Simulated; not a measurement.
Cu(IH)(CF3) (C4H4CuF3N2), relaxed as a singlet with RKS PBE-D4/def2-SVP, starting from the GFN2-xTB geometry. Force threshold 0.02 eV/Å.

Start:

```xyz
14

Cu    0.4862   -1.3751    0.1836
C    -0.1619    0.4555   -0.0659
N    -1.3798    0.8543   -0.4826
C    -1.4706    2.2175   -0.5371
C    -0.2673    2.6962   -0.1413
N     0.5087    1.6064    0.1387
H    -2.1237    0.2176   -0.7206
H    -2.3586    2.7270   -0.8449
H     0.0851    3.7009   -0.0412
H     1.4633    1.6449    0.4597
C     1.1537   -3.2595    0.4512
F     1.6408   -3.9010   -0.6775
F     0.2242   -4.1728    0.9279
F     2.1999   -3.4119    1.3499
```

| step | energy (eV) | largest force component (eV/Å) | SCF passes |
| --- | --- | --- | --- |
| 1 | -59944.2793 | 2.390 | 23 |
| 2 | -59944.4301 | 1.129 | 22 |
| 3 | -59944.4534 | 0.177 | 23 |
| 4 | -59944.4540 | 0.055 | 23 |
| 5 | -59944.4540 | 0.021 | 24 |
| 6 | -59944.4541 | 0.010 | 24 |

Force components are those of the run's own axes.

End:

Cartesian coordinates in Å:
```
Cu 0.4875 -1.3791 0.1865
C -0.1366 0.3854 -0.0569
N -1.3661 0.8100 -0.4773
C -1.4702 2.1906 -0.5365
C -0.2515 2.6762 -0.1355
N 0.5260 1.5640 0.1451
H -2.1116 0.1555 -0.7161
H -2.3794 2.7106 -0.8511
H 0.1107 3.7029 -0.0318
H 1.4929 1.5917 0.4698
C 1.1343 -3.2059 0.4439
F 1.6108 -3.8071 -0.7055
F 0.1765 -4.0822 0.9194
F 2.1767 -3.3126 1.3461
```

By distances, no bond broke or formed. The bond that changes most is Cu1–C2, from 1.96 to 1.89 Å (atoms count from 1).

No frequencies were taken in this run, so the end may be a saddle point.

It took 15 s on 4 threads of Arm Neoverse V1 on a shared host.
